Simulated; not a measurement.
Reactions of C$_{2}$H$_{4}$FGa, SMILES `C=[C](F)[GaH2]`.

Isolated molecules relaxed with PBE0-D4/def2-TZVP; ΔE leaves out vibrations. CCSD(T)/CBS adds triple-zeta CCSD(T) − MP2 to the extrapolated MP2 energy (def2 sets, frozen cores). This one scheme is used for every species, atoms too. Open shells (•) are unrestricted, without spin–orbit coupling. Spin–orbit coupling would lower the free atoms: a little for C, F; clearly for Ga. def2 core potentials past Kr. Bonds to Ga, Te are less sure, by a few kJ/mol each and by 10 to 20 or more in all where they break to atoms, as the def2 sets lack core-valence functions. Scalar relativity is left out up to krypton. Each species was taken in one conformer, which may not be the lowest. Close contacts that the SMILES don't draw, and that count in the energies: Ga···O 2.22 Å in `CO[CH2][AlH][GaH2]`.

Problem. Order these by ΔE at CCSD(T)/CBS, lowest first. (Best estimate.)
A. `C=[C](F)[GaH2]` + `CBF` → `[F][GaH2]` + `C=C(F)BC`
B. `C=[C](F)[GaH2]` + `N=CO` → `O/C=[N]/[GaH2]` + `C=CF`
C. `C=[C](F)[GaH2]` → 2 C• + F• + Ga• + 4 H•
D. `C=[C](F)[GaH2]` + HCl → `[Cl][GaH2]` + `C=CF`
E. `C=[C](F)[GaH2]` + `CO[CH2][AlH2]` → `CO[CH2][AlH][GaH2]` + `C=CF`
F. `C=[C](F)[GaH2]` + H₂ → `C=[CH][GaH2]` + H–F
G. `C=[C](F)[GaH2]` + `CB[TeH]` → `C[B]([GaH2])[TeH]` + `C=CF`

Solution. D (-31.2 kcal/mol), F (-23.3 kcal/mol), E (-11.9 kcal/mol), B (-9.5 kcal/mol), G (+1.2 kcal/mol), A (+5.9 kcal/mol), C (+658.4 kcal/mol).

Largest T1 diagnostic: 0.016, for `O/C=[N]/[GaH2]`.

Wall times of runs on species here (2 to 13 atoms): PBE0-D4/def2-TZVP relaxation (16 runs), 0.15 s to 2.7 min each on 2 to 4 threads, plus one NVIDIA H100 GPU for one of the runs; PBE0-D4/def2-TZVP vibrational analysis (16 runs), 0.15 s to 3.2 min each on 2 to 4 threads, plus one NVIDIA H100 GPU for one of the runs. They ran on various AMD EPYC, Arm Neoverse and Intel Xeon processors (where recorded). Some hosts and some GPUs were shared, and the program was a development build.
